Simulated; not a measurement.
A nudged elastic band was laid between two geometries of BCl2HO + H2 (7 atoms, charge 0, multiplicity 1).

These are results of RKS PBE-D4/6-31G*, not measurements.

| Quantity | Value |
| --- | --- |
| movable images | 5 |
| climbing image | yes |
| spring | 5.0 eV/Å² |
| optimiser | quadratic models (default) |
| start path | through a guess of the saddle point |
| force threshold | 0.05 eV/Å |
| iteration limit | 60 |
| end points | relaxed |

Image 0:

```xyz
7
Properties=species:S:1:pos:R:3
B -0.050 -0.639 -0.041
O 0.058 -0.486 1.302
H -0.805 -0.264 1.708
Cl 1.400 -1.046 -0.950
Cl -1.606 -0.437 -0.878
H 0.266 2.912 1.278
H 0.402 2.179 1.367
```

Image 6:

```xyz
7
Properties=species:S:1:pos:R:3
B 0.173 0.592 -0.049
O -0.108 0.429 1.615
H 0.267 -0.458 1.842
Cl 1.244 -0.857 -0.404
Cl -1.528 0.509 -0.746
H 0.709 1.656 -0.169
H -1.090 0.346 1.696
```

Task: Which bonds break or form, and what moves?

Result: Bonds broken: H6–H7. Bonds formed: B1–H6, O2–H7. BCl2HO + H2 becomes BCl2H3O.

Task: What energy profile does the band end with?

Result: The run converged. The highest image is number 3 of 0 to 6, 42.6 kcal/mol above the first end and 26.0 kcal/mol above the last; the last end lies 16.6 kcal/mol above the first. Neighbouring images differ by up to 1.6 eV, so the band resolves the path poorly. A vibrational analysis at the climbing image gives one clearly imaginary mode, 1276i cm⁻¹: a first-order saddle point. The orbitals stay closed-shell, which can raise the energy where a bond breaks towards radicals; this wasn't checked here.

```csv
image,path coordinate (Å),energy (kcal/mol),H6–H7 (Å),B1–H6 (Å),O2–H7 (Å)
0,0.00,0.0,0.75,3.80,2.69
1,0.95,0.3,0.75,3.18,2.78
2,1.89,6.2,0.75,2.29,2.15
3,2.84,42.6,1.04,1.36,1.30
4,3.82,18.6,2.17,1.21,0.98
5,4.80,17.1,2.52,1.20,0.99
6,5.77,16.6,2.90,1.20,0.99
```

Task: What is the geometry of the highest image?

Result: 
```xyz
7
Properties=species:S:1:pos:R:3
B 0.075 0.222 0.118
O 0.076 -0.047 1.651
H -0.854 -0.226 1.920
Cl 1.531 -0.427 -0.694
Cl -1.549 -0.040 -0.640
H 0.239 1.566 0.236
H 0.148 1.170 1.194
```

The band took 17 iterations and about 2.4 core-minutes.

Time of the run: 2.4 min on 1 thread of Arm Neoverse V2, on a shared host, peak memory 0.13 GiB.
